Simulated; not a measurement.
A geometry optimisation was started from the structure below. [HfCl3(OH)]+ (intended: bonds Hf1–Cl2, Hf1–Cl3, Hf1–Cl4, Hf1–O5, O5–H6), reference geometry (rough parent molecule geometry).

```xyz
6

Hf     0.3546     0.0423    -0.0460
Cl     2.2978     0.9115    -0.7600
Cl     0.7760    -0.7429     2.0102
Cl    -0.0644    -1.7801    -1.2879
O     -1.2338     0.9533    -0.0049
H     -2.1302     0.6158     0.0886
```
Charge +1, spin multiplicity 2.

Does this structure survive relaxation with B3LYP (VWN5)/def2-TZVP with def2 ECPs, unrestricted as run, and what comes out?

After 19 energy evaluations the energy has fallen by 24.2 kcal/mol and the intended bonds are there. The end point (Cs): minimum.

Final geometry:
```xyz
6

Hf     0.3233     0.0425    -0.0825
Cl     2.0361     1.3559    -0.8839
Cl     0.8483    -1.3904     1.8207
Cl     0.2935    -2.2818    -0.8230
O     -1.3433     0.8797    -0.0146
H     -2.1579     1.3940    -0.0167
```

At the end point <S²> = 0.76. On the way the run lingered on a plateau 3.49 kcal/mol above its end. Spin–orbit coupling is left out, which matters for heavy atoms. The multiplicity was held at 2; other spin states were not compared, and one may lie lower. Bonds are judged by distance (1.2 times the sum of covalent radii, 1.32 for bridging hydrogen, 1.5 where pieces are held stiffly; atoms across a flat four-ring of two O, N, S or halogen bridges, and doubly bridged s-block atoms, are not joined).

The first relaxation and Hessian took around 19 core-minutes (rough).
